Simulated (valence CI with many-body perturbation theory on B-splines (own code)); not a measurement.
# Forbidden lines of Bk46+

Computed by relativistic CI+MBPT: five valence electrons over a frozen Dirac-Fock core [Kr] 4d10, radial functions for each j: 7 s, 7 p, 7 d, 7 f, 4 g, 2 h, with the one-electron correlation potential Σ1, the two-electron term Σ2, the three-electron term Σ3, Breit, model QED; selected CI, second order for the rest, scaled by the run's own slope (own B-spline code, finite nucleus).

The last digits are not significant, and no measured levels were compared; by estimate large intervals hold to a few tenths of a per cent, small ones and those within an open d or f shell to about a per cent. Among the levels kept, up to 920 cm⁻¹ of a level comes from second order outside the variational space, and about a tenth of that is noise between levels of different J, which matters for small intervals. Only levels of the ground parity were solved; by the run's estimate the other parity begins above the list, which can be wrong where configurations are misplaced.

Lines 51 to 100 of 120 in falling wavelength, among levels below 110.21 eV, chosen from the decays that carry over 1 % of a level's rate. Wavelengths and rates use the calculated energies. Electric multipoles are in the length gauge, E1 and E2 with the static RPA response of the core. S is in atomic units (e²a₀⁴ for E2 and M2, e²a₀⁶ for E3), for M1 in squared Bohr magnetons. Weak lines are less certain than strong ones. Lines between different terms over intervals too small for the method are left out, as are lines whose strength nearly cancels.

Levels are named by their leading jj configuration (3d3/2^4 stands for four electrons in 3d with j = 3/2), which in mixed levels can hold well under half, so a name can repeat and another be missing. Letters in brackets count levels of one name in rising energy.

```tsv
λ vac (Å)	Upper	Lower	Type	A (s⁻¹)	S (a.u.)
895.6	(4f5/2^4 4f7/2) J=5/2 [b]	(4f5/2^4 4f7/2) J=7/2 [a]	M1	2.69e+03	4.29e-01
876.2	(4f5/2^4 4f7/2) J=3/2 [b]	(4f5/2^4 4f7/2) J=3/2 [a]	M1	5.75e+02	5.74e-02
872.2	(4f5/2^4 4f7/2) J=7/2 [c]	(4f5/2^4 4f7/2) J=9/2 [b]	M1	2.07e+03	4.08e-01
864.0	(4f5/2^3 4f7/2^2) J=13/2 [a]	(4f5/2^4 4f7/2) J=11/2 [a]	M1	1.95e+04	6.51e+00
844.5	(4f5/2^4 4f7/2) J=7/2 [a]	(4f5/2^5) J=5/2	M1	6.83e+04	1.22e+01
842.9	(4f5/2^3 4f7/2^2) J=5/2 [c]	(4f5/2^4 4f7/2) J=5/2 [b]	M1	3.28e+03	4.37e-01
825.2	(4f5/2^4 4f7/2) J=3/2 [b]	(4f5/2^4 4f7/2) J=5/2 [a]	M1	3.90e+02	3.25e-02
822.1	(4f5/2^3 4f7/2^2) J=11/2 [b]	(4f5/2^4 4f7/2) J=9/2 [b]	M1	5.75e+03	1.42e+00
818.7	(4f5/2^3 4f7/2^2) J=7/2 [b]	(4f5/2^4 4f7/2) J=7/2 [b]	M1	5.93e+03	9.66e-01
818.1	(4f5/2^3 4f7/2^2) J=15/2 [a]	(4f5/2^4 4f7/2) J=15/2	M1	5.39e+04	1.75e+01
811.6	(4f5/2^3 4f7/2^2) J=11/2 [a]	(4f5/2^4 4f7/2) J=9/2 [a]	M1	4.30e+04	1.02e+01
789.9	(4f5/2^3 4f7/2^2) J=5/2 [b]	(4f5/2^4 4f7/2) J=7/2 [b]	M1	1.42e+04	1.56e+00
772.7	(4f5/2^3 4f7/2^2) J=9/2 [b]	(4f5/2^4 4f7/2) J=7/2 [b]	M1	2.03e+04	3.47e+00
766.6	(4f5/2^4 4f7/2) J=5/2 [a]	(4f5/2^5) J=5/2	M1	5.97e+04	5.98e+00
742.5	(4f5/2^3 4f7/2^2) J=3/2 [a]	(4f5/2^4 4f7/2) J=1/2	M1	5.75e+04	3.49e+00
732.3	(4f5/2^3 4f7/2^2) J=11/2 [c]	(4f5/2^4 4f7/2) J=9/2 [b]	M1	1.18e+04	2.06e+00
731.6	(4f5/2^3 4f7/2^2) J=9/2 [c]	(4f5/2^4 4f7/2) J=7/2 [b]	M1	2.18e+04	3.16e+00
731.2	(4f5/2^4 4f7/2) J=7/2 [c]	(4f5/2^4 4f7/2) J=7/2 [b]	M1	4.22e+03	4.89e-01
727.3	(4f5/2^4 4f7/2) J=3/2 [a]	(4f5/2^5) J=5/2	M1	3.61e+04	2.06e+00
722.4	(4f5/2^3 4f7/2^2) J=5/2 [a]	(4f5/2^4 4f7/2) J=3/2 [a]	M1	3.77e+04	3.16e+00
719.8	(4f5/2^3 4f7/2^2) J=17/2 [a]	(4f5/2^4 4f7/2) J=15/2	M1	4.76e+04	1.18e+01
707.9	(4f5/2^3 4f7/2^2) J=1/2 [a]	(4f5/2^4 4f7/2) J=1/2	M1	1.59e+04	4.18e-01
702.5	(4f5/2^3 4f7/2^2) J=15/2 [b]	(4f5/2^4 4f7/2) J=13/2	M1	3.11e+04	6.40e+00
701.2	(4f5/2^3 4f7/2^2) J=9/2 [b]	(4f5/2^4 4f7/2) J=11/2 [a]	M1	8.53e+02	1.09e-01
687.4	(4f5/2^3 4f7/2^2) J=5/2 [a]	(4f5/2^4 4f7/2) J=5/2 [a]	M1	7.00e+04	5.06e+00
672.6	(4f5/2^3 4f7/2^2) J=7/2 [b]	(4f5/2^4 4f7/2) J=9/2 [a]	M1	4.25e+04	3.84e+00
671.6	(4f5/2^3 4f7/2^2) J=3/2 [a]	(4f5/2^4 4f7/2) J=3/2 [a]	M1	3.44e+04	1.55e+00
667.2	(4f5/2^3 4f7/2^2) J=9/2 [c]	(4f5/2^4 4f7/2) J=11/2 [a]	M1	7.47e+03	8.22e-01
660.2	(4f5/2^3 4f7/2^2) J=11/2 [b]	(4f5/2^4 4f7/2) J=13/2	M1	3.30e+03	4.22e-01
659.1	(4f5/2^4 4f7/2) J=1/2	(4f5/2^5) J=5/2	E2	4.89e+00	1.09e-03
655.9	(4f5/2^3 4f7/2^2) J=9/2 [a]	(4f5/2^4 4f7/2) J=7/2 [a]	M1	1.23e+05	1.28e+01
650.1	(4f5/2^3 4f7/2^2) J=13/2 [b]	(4f5/2^4 4f7/2) J=13/2	M1	4.26e+03	6.07e-01
643.2	(4f5/2^3 4f7/2^2) J=1/2 [a]	(4f5/2^4 4f7/2) J=3/2 [a]	M1	8.67e+04	1.71e+00
641.3	(4f5/2^3 4f7/2^2) J=9/2 [b]	(4f5/2^4 4f7/2) J=9/2 [a]	M1	8.81e+03	8.61e-01
641.2	(4f5/2^3 4f7/2^2) J=3/2 [a]	(4f5/2^4 4f7/2) J=5/2 [a]	M1	7.85e+03	3.07e-01
637.1	(4f5/2^3 4f7/2^2) J=11/2 [b]	(4f5/2^4 4f7/2) J=11/2 [a]	M1	1.02e+04	1.17e+00
635.1	(4f5/2^3 4f7/2^2) J=13/2 [c]	(4f5/2^4 4f7/2) J=13/2	M1	3.04e+03	4.04e-01
634.9	(4f5/2^3 4f7/2^2) J=5/2 [a]	(4f5/2^4 4f7/2) J=7/2 [a]	M1	4.88e+04	2.78e+00
630.9	(4f5/2^3 4f7/2^2) J=5/2 [c]	(4f5/2^4 4f7/2) J=7/2 [b]	M1	9.10e+03	5.08e-01
627.7	(4f5/2^3 4f7/2^2) J=13/2 [b]	(4f5/2^4 4f7/2) J=11/2 [a]	M1	7.85e+03	1.01e+00
613.6	(4f5/2^3 4f7/2^2) J=13/2 [c]	(4f5/2^4 4f7/2) J=11/2 [a]	M1	1.31e+04	1.57e+00
612.7	(4f5/2^3 4f7/2^2) J=9/2 [c]	(4f5/2^4 4f7/2) J=9/2 [a]	M1	3.81e+03	3.25e-01
612.6	(4f5/2^3 4f7/2^2) J=7/2 [a]	(4f5/2^4 4f7/2) J=5/2 [a]	M1	7.08e+04	4.83e+00
612.4	(4f5/2^4 4f7/2) J=7/2 [c]	(4f5/2^4 4f7/2) J=9/2 [a]	M1	5.31e+02	3.62e-02
587.3	(4f5/2^3 4f7/2^2) J=11/2 [b]	(4f5/2^4 4f7/2) J=9/2 [a]	M1	3.23e+03	2.91e-01
581.8	(4f5/2^3 4f7/2^2) J=11/2 [c]	(4f5/2^4 4f7/2) J=11/2 [a]	M1	5.93e+03	5.20e-01
581.5	(4f5/2^3 4f7/2^2) J=9/2 [d]	(4f5/2^4 4f7/2) J=11/2 [a]	M1	2.89e+04	2.11e+00
577.5	(4f5/2^3 4f7/2^2) J=17/2 [b]	(4f5/2^4 4f7/2) J=15/2	M1	3.42e+01	4.39e-03
573.0	(4f5/2^3 4f7/2^2) J=13/2 [b]	(4f5/2^4 4f7/2) J=15/2	M1	1.84e+04	1.80e+00
570.5	(4f5/2^3 4f7/2^2) J=7/2 [a]	(4f5/2^4 4f7/2) J=7/2 [a]	M1	2.17e+04	1.20e+00
```

Time and hardware: the calculation behind this took 5 min of wall time on one thread of Intel Xeon at 2.3 GHz. The host was shared, so the time is rough.
